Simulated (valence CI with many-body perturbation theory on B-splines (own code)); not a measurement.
The numbers below are computed, except where a source is named.
Basis-set convergence for Hs LXXVI

Method: valence CI with perturbative core correlation (CI+MBPT): five valence electrons over a frozen Dirac-Fock core [Ar] 3d10, radial functions for each j: 9 s, 9 p, 8 d, 6 f, 3 g, 1 h, with the one-electron correlation potential Σ1 (screened to all orders), the two-electron term Σ2, the three-electron term Σ3, Breit, model QED; selected single and double excitations, second order for the rest, scaled by the run's own slope (own B-spline code, finite nucleus).

The last digits are not significant, and no measured levels were compared; by estimate large intervals hold to a few tenths of a per cent, small ones and those within an open d or f shell to about a per cent. Among the levels kept, up to 710 cm⁻¹ of a level comes from second order outside the variational space, and about a tenth of that is noise between levels of different J, which matters for small intervals.

The reference run has the lowest level (4s^2 4p1/2^2 4p3/2) J=3/2 and an ionisation energy of 5977.55 eV. Its largest variational space holds 20000 state functions.

Levels are named by their leading jj configuration (3d3/2^4 stands for four electrons in 3d with j = 3/2), which in mixed levels can hold well under half, so a name can repeat and another be missing. Letters in brackets count levels of one name in rising energy.

Changed runs:
A. basis 6 s, 6 p, 5 d, 3 f, 1 g
B. basis 5 s, 5 p, 4 d, 2 f

Excitation energies of the reference run in cm⁻¹, and shifts in cm⁻¹:

```csv
Level,Reference,A,B
(4s^2 4p1/2^2 4d3/2) J=3/2,2279260,+133,+993
(4s^2 4p1/2^2 4d5/2) J=5/2,3531660,+187,+1181
(4s^2 4p1/2^2 4f5/2) J=5/2,5963220,+825,+3398
(4s^2 4p1/2 4p3/2^2) J=3/2,6082180,-246,-824
(4s^2 4p1/2 4p3/2^2) J=5/2,6159310,+16,+220
(4s^2 4p1/2 4p3/2^2) J=1/2,6246650,-32,-0.6
(4s^2 4p1/2^2 4f7/2) J=7/2,6371250,+1077,+4135
(4s 4p1/2^2 4p3/2^2) J=5/2,7706370,-253,-825
(4s 4p1/2^2 4p3/2^2) J=1/2,7917240,-100,-178
(4s 4p1/2^2 4p3/2^2) J=3/2,7929750,-137,-255
(4s^2 4p1/2 4p3/2 4d3/2) J=5/2 [a],8341990,-135,-53
(4s^2 4p1/2 4p3/2 4d3/2) J=3/2 [a],8356880,-170,-160
Ionisation energy (eV),5977.55,-0.06,-0.21
```

Cost: 3 timed runs behind this needed 27 to 54 s of wall time each, on one thread of Arm Neoverse V2. The hosts were shared with other jobs.
